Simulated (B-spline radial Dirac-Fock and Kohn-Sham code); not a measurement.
**6d5/2 photoionisation of Mt⁷⁺ near threshold**

System: the Mt⁷⁺ ion, [Rn] 5f14 6d2 (predicted ground configuration). The computed 6d5/2 threshold is 90.69 eV; without correlation, outer thresholds are uncertain by 1 to 2 eV. With an open shell the threshold is an average over the terms of the final ion.

The run's input, task.json:

```json
{"items": [{
  "Z": 109,
  "q": 7,
  "cfg": [[1, 0, 2], [2, 0, 2], [2, 1, 6], [3, 0, 2], [3, 1, 6], [3, 2, 10], [4, 0, 2], [4, 1, 6], [4, 2, 10], [4, 3, 14], [5, 0, 2], [5, 1, 6], [5, 2, 10], [5, 3, 14], [6, 0, 2], [6, 1, 6], [6, 2, 2]],
  "A": 277,
  "rrms": 6.0196,
  "do": ["binding", "quiet", "photo", "scan"],
  "hv": [26.5, 27.4, 32.6, 54.9, 72.7, 105.0, 158.0, 165.0, 168.0, 240.0, 703.0, 825.0, 3110.0, 3500.0, 4320.0, 4790.0, 5860.0, 7840.0, 23700.0, 38700.0, 51200.0, 57500.0, 102000.0, 132000.0]
}]}
```

Run with: `python xray_run.py task.json out`

Method: a relativistic central-field model (Hartree-Slater potential of the initial state, Latter tail, multipole expansion of the photon field, Dirac-Fock thresholds). Computed with a B-spline atomic structure program. Interchannel coupling and autoionising resonances are not included, so magnitudes near threshold are approximate.

```csv
kinetic energy (eV),σ (Mb),β
1.5,0.275,1.48
2.3,0.266,1.54
3.7,0.253,1.60
5.7,0.234,1.67
9.0,0.207,1.76
14.0,0.173,1.84
21.9,0.128,1.92
34.2,0.0880,1.94
53.5,0.0532,1.80
83.7,0.0282,1.25
130.9,0.0152,0.14
204.6,0.0106,-0.51
319.9,0.00887,-0.23
```

The cross section shows no minimum in this range. It is largest at the lowest energy, 0.275 Mb. β ranges from -0.51 (at 204.6 eV) to 1.94.

Run: 11 s of CPU time on 1 thread of Neoverse-N1 (shared host), peak memory 0.44 GiB.
